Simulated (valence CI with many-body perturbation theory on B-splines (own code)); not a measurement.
Lr72+: calculated level list

Method: relativistic CI+MBPT: three valence electrons over a frozen Dirac-Fock core [Ar] 3d10, radial functions for each j: 11 s, 11 p, 10 d, 8 f, 5 g, 2 h, with the one-electron correlation potential Σ1, the two-electron term Σ2, the three-electron term Σ3, Breit, model QED; selected CI, second order for the rest, scaled by the run's own slope (own B-spline code, finite nucleus).

The last digits are not significant, and no measured levels were compared; by estimate large intervals hold to a few tenths of a per cent, small ones and those within an open d or f shell to about a per cent.

Levels 136 to 180 of 189, with energies above the lowest level, (4s^2 4p1/2) J=1/2. "Leading %" is the weight of the configuration and term that name the level; weights of strongly mixed levels are sums over their largest components and can fall short, so below about 35 % the name and the second component can differ from the true leading terms, or belong to a minority configuration. In the jj column 3d3/2^4 stands for four electrons in 3d with j = 3/2.

```csv
No.,Configuration,Term,J,E (Ry),Leading %,Leading jj,g,Second component
136,4s 4d 4f,4D°,1/2,168.62,50,4s 4d3/2 4f5/2 (95 %),0.476,39 % 4s 4d 4f 2P°
137,4p 4d2,4D°,7/2,169.27,36,4p1/2 4d5/2^2 (91 %),1.226,27 % 4p 4d2 2F°
138,4p 4d2,2G°,9/2,169.37,34,4p1/2 4d5/2^2 (91 %),1.116,23 % 4p 4d2 4G°
139,4s 4d 4f,4F°,7/2,169.48,33,4s 4d3/2 4f7/2 (94 %),1.117,26 % 4s 4d 4f 2G°
140,4s 4d 4f,4G°,9/2,169.49,30,4s 4d3/2 4f7/2 (94 %),1.141,23 % 4s 4d 4f 4F°
141,4p 4d2,2P°,3/2,169.55,28,4p1/2 4d5/2^2 (95 %),1.292,23 % 4p 4d2 2D°
142,4p 4d2,2F°,5/2,169.63,38,4p1/2 4d5/2^2 (95 %),1.077,26 % 4p 4d2 2D°
143,4s 4d 4f,4P°,5/2,169.88,34,4s 4d3/2 4f7/2 (98 %),1.307,29 % 4s 4d 4f 4D°
144,4s 4d 4f,4H°,11/2,170.15,55,4s 4d3/2 4f7/2 (92 %),1.125,31 % 4s 4d 4f 2H°
145,4s 4d 4f,2G°,7/2,170.29,30,4s 4d3/2 4f7/2 (92 %),1.099,27 % 4s 4d 4f 2F°
146,4s2 5s,2S,1/2,170.33,99,4s^2 5s (99 %),1.992,
147,4s 4d 4f,2H°,9/2,170.45,59,4s 4d3/2 4f7/2 (92 %),0.966,18 % 4s 4d 4f 4H°
148,4p 4d2,2P°,1/2,170.60,69,4p1/2 4d5/2^2 (97 %),0.650,21 % 4p 4d2 4D°
149,4s 4d 4f,2F°,5/2,170.76,35,4s 4d3/2 4f7/2 (93 %),1.140,23 % 4s 4d 4f 4P°
150,4s 4d 4f,2P°,3/2,171.13,41,4s 4d3/2 4f7/2 (91 %),1.117,26 % 4s 4d 4f 2D°
151,4s 4d 4f,4G°,9/2,175.20,52,4s 4d5/2 4f5/2 (97 %),1.125,29 % 4s 4d 4f 2G°
152,4s 4d 4f,4G°,7/2,175.25,32,4s 4d5/2 4f5/2 (98 %),1.125,31 % 4s 4d 4f 4F°
153,4s 4d 4f,4D°,5/2,175.38,41,4s 4d5/2 4f5/2 (98 %),1.152,32 % 4s 4d 4f 4F°
154,4s 4d 4f,4D°,3/2,175.67,46,4s 4d5/2 4f5/2 (98 %),1.138,24 % 4s 4d 4f 4P°
155,4s 4d 4f,2H°,11/2,175.91,44,4s 4d5/2 4f5/2 (88 %),1.142,28 % 4s 4d 4f 4G°
156,4s 4d 4f,4P°,1/2,175.93,81,4s 4d5/2 4f5/2 (99 %),2.148,18 % 4s 4d 4f 4D°
157,4s 4d 4f,2G°,7/2,176.09,63,4s 4d5/2 4f5/2 (92 %),0.957,8 % 4s 4d 4f 4G°
158,4s 4d 4f,2F°,5/2,176.42,55,4s 4d5/2 4f5/2 (97 %),0.938,22 % 4s 4d 4f 2D°
159,4p2 4d,2D,3/2,176.61,31,4p3/2^2 4d3/2 (99 %),1.165,26 % 4p2 4d 4P
160,4s 4d 4f,2D°,3/2,176.64,53,4s 4d5/2 4f5/2 (91 %),1.040,27 % 4s 4d 4f 4P°
161,4s 4d 4f,2H°,9/2,176.83,67,4s 4d5/2 4f5/2 (93 %),0.948,12 % 4s 4d 4f 4H°
162,4s 4d 4f,4H°,13/2,176.99,100,4s 4d5/2 4f7/2 (100 %),1.220,
163,4s 4d 4f,2P°,1/2,177.03,44,4s 4d5/2 4f5/2 (62 %),0.639,35 % 4s2 5p 2P°
164,4p2 4d,4P,1/2,177.10,50,4p3/2^2 4d3/2 (98 %),1.732,24 % 4p2 4d 2P
165,4p2 4d,4D,5/2,177.10,27,4p3/2^2 4d3/2 (97 %),1.149,23 % 4p2 4d 2F
166,4s2 5p,2P°,1/2,177.25,64,4s^2 5p1/2 (64 %),0.647,25 % 4s 4d 4f 2P°
167,4p2 4d,2F,7/2,177.32,41,4p3/2^2 4d3/2 (98 %),1.093,28 % 4p2 4d 2G
168,4s 4d 4f,4F°,9/2,177.36,63,4s 4d5/2 4f7/2 (99 %),1.238,32 % 4s 4d 4f 2G°
169,4s 4d 4f,2F°,7/2,178.12,59,4s 4d5/2 4f7/2 (94 %),1.095,23 % 4s 4d 4f 2G°
170,4s 4d 4f,2H°,11/2,178.20,78,4s 4d5/2 4f7/2 (95 %),1.100,14 % 4s 4d 4f 4H°
171,4p2 4d,2D,3/2,178.29,70,4p3/2^2 4d3/2 (98 %),0.833,12 % 4p2 4d 4D
172,4p 4d 4f,4I,9/2,178.33,59,4p1/2 4d3/2 4f5/2 (100 %),0.805,31 % 4p 4d 4f 2H
173,4s 4d 4f,2D°,5/2,178.38,45,4s 4d5/2 4f7/2 (98 %),1.302,31 % 4s 4d 4f 4P°
174,4s 4d 4f,4G°,11/2,178.74,53,4s 4d5/2 4f7/2 (94 %),1.179,43 % 4s 4d 4f 2H°
175,4s 4d 4f,2D°,3/2,178.79,49,4s 4d5/2 4f7/2 (90 %),1.059,38 % 4s 4d 4f 2P°
176,4s 4d 4f,2F°,7/2,178.95,55,4s 4d5/2 4f7/2 (98 %),1.216,36 % 4s 4d 4f 4D°
177,4p 4d 4f,4G,5/2,179.39,42,4p1/2 4d3/2 4f5/2 (99 %),0.785,34 % 4p 4d 4f 2F
178,4s 4d 4f,2D°,5/2,179.59,49,4s 4d5/2 4f7/2 (96 %),1.048,38 % 4s 4d 4f 2F°
179,4p 4d 4f,4H,7/2,179.75,48,4p1/2 4d3/2 4f5/2 (98 %),0.802,34 % 4p 4d 4f 2G
180,4s 4d 4f,2G°,9/2,179.80,59,4s 4d5/2 4f7/2 (94 %),1.059,19 % 4s 4d 4f 2H°
```

Where two levels of one J and parity lie close, their mixing, g and order are uncertain.

Time and hardware: the calculation behind this needed 72 s (wall time) on one thread of Intel Xeon 6975P-C (Granite Rapids). The host was shared with other jobs, which can slow a run.
